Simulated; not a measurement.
Results at the PBE0-D4/def2-TZVP geometry: size of the dipole moment (PBE/def2-TZVPP) 1.11 D; zero-point energy (PBE0-D4/def2-TZVP) 102.6 kJ/mol; HOMO energy (PBE/def2-TZVPP) -7.19 eV.

Problem. Which molecule gave them?
A. `C[O][Hf]([NH2])([OH])[OH]`
B. `[NH2][Hf]([NH2])([Cl])[Cl]`
C. `[CH3][Hf]([F])([F])[Br]`
D. `[OH][Hf]([OH])([OH])[Cl]`

Solution. C. The others give `[OH][Hf]([OH])([OH])[Cl]`: 3.59, 99.5, -7.15; `C[O][Hf]([NH2])([OH])[OH]`: 0.84, 236.0, -5.43; `[NH2][Hf]([NH2])([Cl])[Cl]`: 3.18, 134.9, -6.37.

Wall times of runs on species here: PBE0-D4/def2-TZVP vibrational analysis (4 runs), 88 s to 2.5 min each. They ran on 2 to 4 threads of AMD EPYC 7B13 or Arm Neoverse V2 (where recorded), plus one NVIDIA H100 GPU for one of the runs. Some shared hosts and GPUs; development build.
